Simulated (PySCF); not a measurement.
Isomers of C5H9FO, one GFN2-xTB conformer each. Single-point energies are computed at PBE0/pcSseg-1 (PySCF, gas phase, no added dispersion term), electronic only.

| SMILES | GFN2-xTB relative energy (kcal/mol) |
| --- | --- |
| CCCCC(=O)F | 3.0 |
| CC(C)CC(=O)F | 0.9 |
| C/C(=C\F)CCO | 24.9 |
| C/C=C(/CF)OC | 27.5 |
| C[C@@]1(F)CCOC1 | 0.0 |

Conformers: `[CH3:1][CH2:2][CH2:3][CH2:4][C:5](=[O:6])[F:7]` with C1–C2–C3–C4 178°, C2–C3–C4–C5 63°, C3–C4–C5–O6 -120°; `[CH3:1][CH:2]([CH3:3])[CH2:4][C:5](=[O:6])[F:7]` with C1–C2–C4–C5 71°, C2–C4–C5–O6 6°; `[CH3:1]/[C:2](=[CH:3]\[F:4])[CH2:5][CH2:6][OH:7]` with C1–C2–C5–C6 -86°, C2–C5–C6–O7 -66°, C5–C6–O7–H 57°; `[CH3:1]/[CH:2]=[C:3](/[CH2:4][F:5])[O:6][CH3:7]` with C2–C3–C4–F5 -106°, C2–C3–O6–C7 158°; `[CH3:1][C@@:2]1([F:3])[CH2:4][CH2:5][O:6][CH2:7]1` with C1–C2–C4–C5 132°, C2–C4–C5–O6 -29°, C4–C5–O6–C7 41°, C5–O6–C7–C2 -35°.

Q: What does PBE0/pcSseg-1 give for the same structures?

A: 
```csv
SMILES,PBE0/pcSseg-1 E (Eh),PBE0/pcSseg-1 (kcal/mol),GFN2-xTB (kcal/mol),point group
CC(C)CC(=O)F,-370.58911,0.0,0.9,C1
CCCCC(=O)F,-370.58638,1.7,3.0,C1
C[C@@]1(F)CCOC1,-370.55712,20.1,0.0,C1
C/C(=C\F)CCO,-370.53461,34.2,24.9,C1
C/C=C(/CF)OC,-370.52046,43.1,27.5,C1
```

GFN2-xTB puts C[C@@]1(F)CCOC1 lowest instead; measured from each level's own lowest isomer, the values differ by up to 20.1 kcal/mol (C[C@@]1(F)CCOC1: 0.0 against 20.1). As drawn, the lowest has a C=O bond, which the highest lacks; the highest has a C=C bond outside aromatic rings, which the lowest lacks. Neighbours under 2.5 kcal/mol apart (CC(C)CC(=O)F and CCCCC(=O)F) can change places with a better method, another conformer or zero-point energy.

Q: Which frontier levels, dipoles and rotational constants go with these structures?

A: 
```tsv
SMILES	HOMO (eV, PBE0/pcSseg-1)	LUMO (eV)	dipole (D)	A, B, C (MHz)
CC(C)CC(=O)F	-8.97	-0.35	3.05	4937, 1513, 1316
CCCCC(=O)F	-8.80	-0.36	3.16	4788, 1353, 1335
C[C@@]1(F)CCOC1	-7.51	1.45	1.29	4207, 2243, 2125
C/C(=C\F)CCO	-7.18	0.31	1.76	3893, 1677, 1355
C/C=C(/CF)OC	-6.45	0.40	1.04	3609, 1943, 1381
```

Q: As an exercise, what shares would exp(−E/RT) give at 500 K from these electronic energies alone (no entropy, no degeneracies)?

A: RT = 0.994 kcal/mol: CC(C)CC(=O)F 84.9 %, CCCCC(=O)F 15.1 %, C[C@@]1(F)CCOC1 under 0.1 %, C/C(=C\F)CCO under 0.1 %, C/C=C(/CF)OC under 0.1 %.

Cost: 5 timed runs behind this (PBE0/pcSseg-1 NMR shielding; inputs of 16 atoms) needed 19 to 52 s of wall time each (median 33 s), on one thread of various AMD EPYC, Arm Neoverse and Intel Xeon processors (where recorded). Some hosts were shared with other jobs.
